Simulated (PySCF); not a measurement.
## Adding and removing an electron: LiAt

PBE0; Li cc-pVDZ, At cc-pVDZ-PP with ECP60; scalar-relativistic core potentials (PySCF 2.14). Neutral (UKS): singlet (closed shell), Re = 2.501 Å, ωe = 464 cm⁻¹, De = 3.38 eV, HOMO -5.98 eV, LUMO -1.58 eV.

LiAt⁺ (UKS): doublet (π ↑), Re = 2.830 Å, ωe = 283 cm⁻¹. The energies at the minima are -270.06202 hartree for LiAt and -269.76152 for LiAt⁺.

(1) Work out the adiabatic ionisation energy, without and with harmonic zero-point energies (1 hartree = 27.2114 eV, 1 eV = 8065.5 cm⁻¹), and the change of the bond length.

These are scalar-relativistic numbers at best; spin–orbit coupling would shift them, the dissociation energy most. States were picked by a PBE0 search and need not be the measured ground states.

Answers

(1) At PBE0: 0.30050 hartree = 8.177 eV between the minima; the zero-point term (283.0 − 464.0)/2 cm⁻¹ = -0.011 eV makes it 8.166 eV. Re changes by +32.9 pm against the neutral. Minus the HOMO energy is 5.98 eV, -2.20 eV from the value between the minima; self-interaction puts the Kohn–Sham level too high, less so with exact exchange. The electron leaves a π orbital; in so polar a molecule the change of length follows mostly from the change of the ionic charges.
